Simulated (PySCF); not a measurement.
Intended: F2, charge +1, doublet, at a GFN2-xTB geometry (a state made from the parent by changing its charge; the spin is typed, not shown lowest), PySCF with B3LYP/cc-pVDZ, IEF-PCM(water).

Here is a job for PySCF.
```python
from pyscf import gto, scf, dft, solvent

mol = gto.M(
    atom='''
F    -0.000000   -0.000000   -0.646773
F     0.000000    0.000000    0.646773
''',
    basis='cc-pvdz',
    charge=1,
    spin=1,
    verbose=4,
)

mf = dft.UKS(mol)
mf.xc = 'b3lyp'
mf.PCM()
mf.kernel()
```

Output, abridged:

```
PySCF version 2.14.0

[INPUT] verbose = 4
[INPUT] num. atoms = 2
[INPUT] num. electrons = 17
[INPUT] charge = 1
[INPUT] spin (= nelec alpha-beta = 2S) = 1
[INPUT] symmetry False subgroup None
[INPUT] Mole.unit = angstrom
[INPUT] Symbol           X                Y                Z      unit          X                Y                Z       unit  Magmom
[INPUT]  1 F      0.000000000000   0.000000000000  -0.646773000000 AA    0.000000000000   0.000000000000  -1.222223834763 Bohr   0.0
[INPUT]  2 F      0.000000000000   0.000000000000   0.646773000000 AA    0.000000000000   0.000000000000   1.222223834763 Bohr   0.0

nuclear repulsion = 33.1363199179001
number of shells = 10
number of NR pGTOs = 52
number of NR cGTOs = 28
basis = cc-pvdz
ecp = {}

******** <class 'pyscf.dft.uks.UKS'> ********
method = UKS
initial guess = minao
damping factor = 0
level_shift factor = 0
DIIS = <class 'pyscf.scf.diis.CDIIS'>
diis_start_cycle = 1
diis_space = 8
diis_damp = 0
SCF conv_tol = 1e-09
SCF conv_tol_grad = None
SCF max_cycles = 50
direct_scf = True
direct_scf_tol = 1e-13
number electrons alpha = 9  beta = 8
XC library pyscf.dft.libxc version 7.1.2
    S. Lehtola, C. Steigemann, M. J. T. Oliveira, and M. A. L. Marques,  SoftwareX 7, 1–5 (2018)
XC functionals = b3lyp
    P. J. Stephens, F. J. Devlin, C. F. Chabalowski, and M. J. Frisch,  J. Phys. Chem. 98, 11623 (1994)
radial grids:
    Treutler-Ahlrichs [JCP 102, 346 (1995); DOI:10.1063/1.469408] (M4) radial grids

becke partition: Becke, JCP 88, 2547 (1988); DOI:10.1063/1.454033
pruning grids: <function nwchem_prune>
grids dens level: 3
symmetrized grids: False
atomic radii adjust function: <function treutler_atomic_radii_adjust>
small_rho_cutoff = 0
Set gradient conv threshold to 3.16228e-05
tot grids = 28528
init E= -199.707172054975

cycle= 1 E= -198.882530443767  delta_E= 0.825  |g|= 0.448  |ddm|= 1.17
cycle= 2 E= -198.916823875919  delta_E= -0.0343  |g|= 0.295  |ddm|= 0.392
cycle= 3 E= -198.943053869127  delta_E= -0.0262  |g|= 0.0114  |ddm|= 0.163
cycle= 4 E= -198.943098678063  delta_E= -4.48e-05  |g|= 0.00371  |ddm|= 0.00896
cycle= 5 E= -198.943102967912  delta_E= -4.29e-06  |g|= 0.000339  |ddm|= 0.00222
cycle= 6 E= -198.943103034817  delta_E= -6.69e-08  |g|= 2.77e-05  |ddm|= 0.000345
cycle= 7 E= -198.943103035398  delta_E= -5.81e-10  |g|= 2.38e-06  |ddm|= 3.15e-05
Extra cycle  E= -198.943103035402  delta_E= -4.04e-12  |g|= 6.29e-07  |ddm|= 2.25e-06
converged SCF energy = -198.943103035402  <S^2> = 0.75223388  2S+1 = 2.0022326
```

Task: Why isn't this the intended calculation, and what should change?

Result: mf.PCM() returns a new object, which wasn't kept. The run ends without an error, but with the wrong result: -198.94310 Eh against -199.07306 Eh for the correct input (81.6 kcal/mol). Mend: mf = mf.PCM().
```diff
 mf.xc = 'b3lyp'
-mf.PCM()
+mf = mf.PCM()
+mf.with_solvent.method = 'IEF-PCM'
+mf.with_solvent.eps = 78.3553
 mf.kernel()
```
